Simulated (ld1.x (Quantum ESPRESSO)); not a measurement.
# PBEsol PAW dataset for Bk, scalar-relativistic all-electron reference.

ld1.x (Quantum ESPRESSO) 7.5 input, shortened:

```
&input
   title='Bk', zed=97., rel=1, dft='PBESOL', iswitch=3,
   config='[Rn] 5f9 6d0 7s1 7p1'
 /
 &inputp
   pseudotype=3, lpaw=.true., tm=.true., lloc=-1, rcloc=1.20,
   nlcc=.true., new_core_ps=.true.,
   which_augfun='BESSEL', rmatch_augfun=0.80
 /
8
6S  1  0   2.00   0.00  1.70  1.85  0.0
7S  2  0   1.00   0.00  1.70  1.85  0.0
6P  2  1   6.00   0.00  2.20  2.40  0.0
7P  3  1   1.00   0.00  2.20  2.40  0.0
6D  3  2   0.00   0.00  3.30  3.45  0.0
6D  3  2   0.00   0.25  3.30  3.45  0.0
5F  4  3   9.00   0.00  0.95  1.25  0.0
5F  4  3   0.00  -0.05  0.95  1.25  0.0
 &test
   configts(1)='5f9 6s2 6p6 6d0 7s1 7p1'
 /
```

Problem. Is a potential produced?

Solution. No. ld1.x (Quantum ESPRESSO) 7.5 stopped with "new_paw_hamiltonian: negative rho": the spherical valence density built from the smooth waves and the augmentation charge turned negative at some radius.

Time and hardware: the run behind this lasted 0.26 s of wall time on one thread (processor not recorded).
